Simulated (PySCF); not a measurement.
## Cost against result

Saddle point of CH8FNSi, closed shell (CH₇NSi ([CH3][SiH2][NH2]) + HF → CH₅FSi ([CH3][SiH2][F]) + NH₃; bonds formed: Si1–F7, N2–H6; bonds broken: Si1–N2, H6–F7), PBE0-D4/def2-TZVP structure:

```tsv
atom	x (Å)	y (Å)	z (Å)
Si1	-0.6796	0.1628	0.0149
N2	-0.0198	-1.5458	0.3711
H3	-1.5703	-0.2194	-1.1441
H4	-1.6489	0.5789	1.0484
C5	0.5310	1.3462	-0.7524
H6	0.5517	-1.0375	1.2247
F7	0.6745	0.1527	1.7150
H8	-0.7244	-2.2137	0.6586
H9	0.5434	-1.9512	-0.3659
H10	1.0308	1.9454	0.0064
H11	1.2953	0.7917	-1.3066
H12	0.0162	1.9897	-1.4701
```

Barriers are electronic and count from the start structure reached by relaxing down the imaginary mode.

PySCF 2.14 with density fitting (its default auxiliary sets; JK sets also for MP2 and CCSD(T)); basis: as named in each row; cores frozen in the correlated methods. B3LYP uses VWN-RPA correlation. Extrapolation: Hartree–Fock as exp(−7.88 √X), correlation as X^−2.97.

Times are rough, for one single point on 4 threads of a shared host (Intel Xeon).

The estimate by CCSD(T) at an estimated basis limit (MP2 extrapolated from triple and quadruple zeta, plus CCSD(T) − MP2 in triple zeta) is 78.2 kJ/mol.

| method | basis | time (s) | barrier (kJ/mol) | method less estimate |
| --- | --- | --- | --- | --- |
| HF | STO-3G | 2 | 217.4 | 139.2 |
| B3LYP-D4 | 6-31G | 9 | 36.0 | -42.2 |
| PBE0-D4 | def2-SVP | 13 | 62.1 | -16.1 |
| MP2 | def2-QZVPP | 14 | 77.2 | -1.0 |
| PBE-D4 | def2-SVP | 15 | 49.1 | -29.1 |
| SPW92 | def2-TZVPP | 23 | 42.2 | -36.0 |
| BHLYP-D4 | def2-TZVPP | 30 | 84.9 | 6.7 |
| PBE-D4 | def2-TZVPP | 32 | 61.0 | -17.3 |
| PBE0-D4 | def2-TZVPP | 32 | 71.1 | -7.1 |
| B3LYP-D4 | def2-TZVPP | 35 | 75.8 | -2.4 |
| r2SCAN-D4 | def2-TZVPP | 66 | 65.1 | -13.1 |
| CCSD(T) | def2-SVP | 180 | 80.2 | 2.0 |
| wB97M-V | def2-TZVPP | 710 | 69.9 | -8.3 |
| CCSD(T) | def2-TZVPP | 1700 | 80.3 | 2.1 |

All methods are single points on the PBE0-D4 structures.

No T1 diagnostic of these runs exceeds 0.012.

Steps of this kind, hydrogen fluoride cutting a network bond, underlie vapour etching and the fluorination step of atomic layer etching.

Labels in which every atom is bracketed show which atoms are joined, not bond orders.
